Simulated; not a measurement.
Species: Ag3+. Configuration: [Ar] 3d10 4s1 4p6 4d8 5d1 (not the ground configuration).

All-electron calculation, scalar-relativistic Kohn-Sham, r2SCAN, spin-polarised, spherical densities, finite nucleus; open shells are filled with parallel spins first (spin-orbit coupling, left out, can overturn this in heavy ions); meta-GGA in the generalised Kohn-Sham scheme; Fermi nuclear charge, rms radius 4.5454 fm. Program: a radial shooting solver on a logarithmic mesh with Libxc functionals.

Energy parts (eV):
part                       energy
total                 -144483.822
kinetic                150105.589
electron-nucleus      -347048.085
Hartree                 56477.022
exchange-correlation    -4018.348

Orbitals (lengths in bohr, moments of r in powers of bohr):
orbital  occ.  eigenvalue (eV)     <r^2>
1s up       1        -25434.49  0.001309
1s down     1        -25434.18  0.001309
2s up       1        -3805.185   0.02145
2s down     1        -3804.267   0.02144
2p up       3        -3415.853   0.01692
2p down     3        -3415.084   0.01691
3s up       1        -747.0303    0.1545
3s down     1        -746.5421    0.1545
3p up       3        -618.1772    0.1563
3p down     3        -617.5737    0.1562
3d up       5        -415.5655    0.1422
3d down     5        -414.6338    0.1420
4s up       1        -149.6280    0.9129
4s down     0        -145.1160    0.9202
4p up       3        -111.3002     1.075
4p down     3        -107.0526     1.089
4d up       5         -54.9155     1.625
4d down     3         -51.3562     1.684
5d up       1         -16.8782     14.27

The highest occupied level is 5d up at -16.878 eV. The configuration is held as typed, so some empty levels lie below it. Spin moment in Bohr magnetons: 4. The density falls to 0.001 e/bohr^3 at r = 4.36 bohr. The electron density at the nucleus is 1.49e+05 e/bohr^3 (large components only). Summed over all electrons, <r^2> = 37.67 bohr^2, which gives a Langevin (diamagnetic) susceptibility term of -29.8 x 10^-6 cm^3/mol.

The run behind this took 0.18 s on one thread (processor not recorded).
